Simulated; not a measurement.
Reaction (cleavage of the Si–Al bond): `C[SiH2][Al]([CH3])[Cl]` + `BO` → `BO[SiH2]C` + `[CH3][AlH][Cl]`

Program: an electronic-structure code. Geometries: PBE0-D4/def2-TZVP. ΔE: electronic, gas phase. CCSD(T)/CBS is the MP2 limit (def2-TZVPP, def2-QZVPP) plus CCSD(T) − MP2 in def2-TZVPP, frozen cores. This one scheme is used for every species. DFT in def2-TZVPP. B3LYP here is the variant with VWN-RPA as its local correlation; programs differ in this. One conformer a species, not always the lowest.

| level | ΔE (kJ/mol) |
| --- | --- |
| PBE0-D4 | -69.8 |
| B3LYP-D4 | -88.2 |
| ωB97M-V | -93.2 |
| PBE | -62.9 |
| r2SCAN | -84.1 |
| SCS-MP2/def2-TZVPP | -97.9 |
| CCSD(T)/def2-TZVPP | -86.2 |
| SCS-MP2/def2-QZVPP | -99.6 |

Q: What does CCSD(T)/CBS give? (Best estimate.)

A: the program gave: -88.0 kJ/mol. The listed levels differ from it by 18.2, -0.2, -5.2, 25.1, 3.9, -9.9, 1.8, -11.6 kJ/mol.

Largest T1 diagnostic among the species: 0.014.

In def2-TZVPP, CCSD(T) changes the Hartree–Fock value by +29.0 kJ/mol (the triples alone add +4.1 kJ/mol) and MP2 changes it by +21.4 kJ/mol. From PBE to PBE0 (25 % exact exchange), in def2-TZVPP and without D4, ΔE moves by −8.5 kJ/mol.

CCSD(T)/CBS has its own doubt, a few kJ/mol and more with outer-core shells, so smaller differences from it don't rank the levels.

Wall-clock times of runs on species here (5 to 13 atoms): PBE0-D4/def2-TZVPP single point (4 runs), 0.65 to 2.3 s each on 2 to 4 threads; PBE0-D4/def2-TZVP vibrational analysis (3 runs), 13 to 63 s each on 2 threads. The processor was AMD EPYC 9R45 (where recorded). Some hosts were shared, and the program was a development build.
